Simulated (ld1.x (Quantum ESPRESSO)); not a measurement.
silver (Ag): PAW pseudisation with PBE, scalar-relativistic reference atom.

The input file (ld1.x (Quantum ESPRESSO) 7.5):

```
&input
   title='Ag', zed=47., rel=1, dft='PBE', iswitch=3,
   config='[Kr] 4d10 5s0.75 5p0.25',
   nld=3, rlderiv=2.65, eminld=-6.0, emaxld=5.0, deld=0.02
 /
 &inputp
   pseudotype=3, lpaw=.true., tm=.true., lloc=-1, rcloc=1.80,
   nlcc=.true., new_core_ps=.true., rcore=1.00,
   which_augfun='PSQ', rmatch_augfun_nc=.true.,
   file_pseudopw='Ag.UPF', file_wfcaegen='ae.wfc', file_wfcncgen='nc.wfc', file_beta='beta', file_chi='chi', file_wfcusgen='us.wfc'
 /
6
5S  1  0   0.75   0.00  1.85  2.45  0.0
5S  1  0   0.00   2.85  1.85  2.45  0.0
4P  2  1   6.00   0.00  1.35  1.50  0.0
5P  3  1   0.25   0.00  1.35  1.50  0.0
4D  3  2  10.00   0.00  1.35  1.85  0.0
4D  3  2   0.00   0.85  1.35  1.85  0.0
 &test
   configts(1)='4p6 4d10 5s0.75 5p0.25'
 /
```

Command:

```bash
ld1.x < Ag.in > Ag.out
```

Resulting log (shortened: banner, matrices, multipoles, cross overlaps and the repeated all-electron block are left out):

```
[... start of the log left out ...]
     s(4D/4D) =  1.000000  <r> =   1.4132  <r2> =    2.4852  r(max) =   1.0381
     s(5S/5S) =  1.000000  <r> =   3.1314  <r2> =   11.4495  r(max) =   2.4902
     s(5P/5P) =  1.000000  <r> =   5.3277  <r2> =   34.8333  r(max) =   3.7616

     ------------------------ End of All-electron run ------------------------

     --------------------- Generating PAW atomic setup --------------------

      Generating local potential from pseudized AE potential:
      Matching radius rcloc =   1.8000

      Local pseudo, rcloc= 1.822 Estimated cut-off energy=     7.62 Ry

      Computing core charge for nlcc:

       r > 1.01 : true rho core
      Core charge pseudized with two Bessel functions
      Integrated core pseudo-charge :   4.12
      Wfc-us  5S rcutus= 2.459  Estimated cut-off energy=     7.32 Ry
      Wfc-us  5S rcutus= 2.459  Estimated cut-off energy=    14.31 Ry
      Wfc-us  4P rcutus= 1.492  Estimated cut-off energy=    37.90 Ry
      Wfc-us  5P rcutus= 1.492  Estimated cut-off energy=    68.12 Ry
      Wfc-us  4D rcutus= 1.868  Estimated cut-off energy=    33.55 Ry
      Wfc-us  4D rcutus= 1.868  Estimated cut-off energy=    53.10 Ry

     Required augmentation: PSQ   radius:    2.450000

     Q pseudized with Bessel functions
     Expected ecutrho=     231.1910 due to l1=  2   l2=  2

 %%%%%%%%%%%%%%%%%%%%%%%%%%%%%%%%%%%%%%%%%%%%%%%%%%%%%%%%%%%%%%%%%%%%%%%%%%%%%%
     Error in routine new_paw_hamiltonian (1):
     negative rho
 %%%%%%%%%%%%%%%%%%%%%%%%%%%%%%%%%%%%%%%%%%%%%%%%%%%%%%%%%%%%%%%%%%%%%%%%%%%%%%

     stopping ...
```

The run stopped because the spherical valence density built from the smooth waves and the augmentation charge turned negative at some radius.

The run took about 0.17 s on one core of a shared server CPU.
